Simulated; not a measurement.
Question: These are the eigenvalues of the occupied orbitals of an atom or ion with whole-number occupations (eV). All-electron calculation, scalar-relativistic Kohn-Sham, PBEsol, spin-polarised, spherical densities, finite nucleus; Fermi nuclear charge, rms radius of each element as measured or else 0.836 A^(1/3) + 0.57 fm. Program: a radial shooting solver on a logarithmic mesh with Libxc functionals.

1s up: -98539.22
1s down: -98539.17
2s up: -17962.48
2s down: -17962.46
2p up: -15243.57
2p down: -15243.53
3s up: -4420.439
3s down: -4420.408
3p up: -3651.226
3p down: -3651.191
3d up: -2911.992
3d down: -2911.959
4s up: -1068.601
4s down: -1068.550
4p up: -816.6047
4p down: -816.5504
4d up: -539.1898
4d down: -539.1293
4f up: -236.7539
4f down: -236.6876
5s up: -221.3919
5s down: -221.2526
5p up: -147.6890
5p down: -147.5476
5d up: -66.1592
5d down: -65.8699
6s up: -41.1533
6s down: -39.8490
6p up: -25.6565
6p down: -24.1530

Which element is it, and in what charge state? The configuration may be excited. Open shells, if any, are filled with parallel spins first.

Answer: Z = 86, radon, charge +2: Rn2+ in [Hg] 6p4. The list shows which subshells hold electrons but not how many an open one holds; the 1s level, -3621.2 hartree, gives Z - s = 85.1 by -(Z - s)^2/2, which with screening and relativity narrows Z to a few neighbours, and the depths of the outer levels then fix element, charge and occupations together.

Timing: the run behind this took 0.22 s on one thread (processor not recorded).
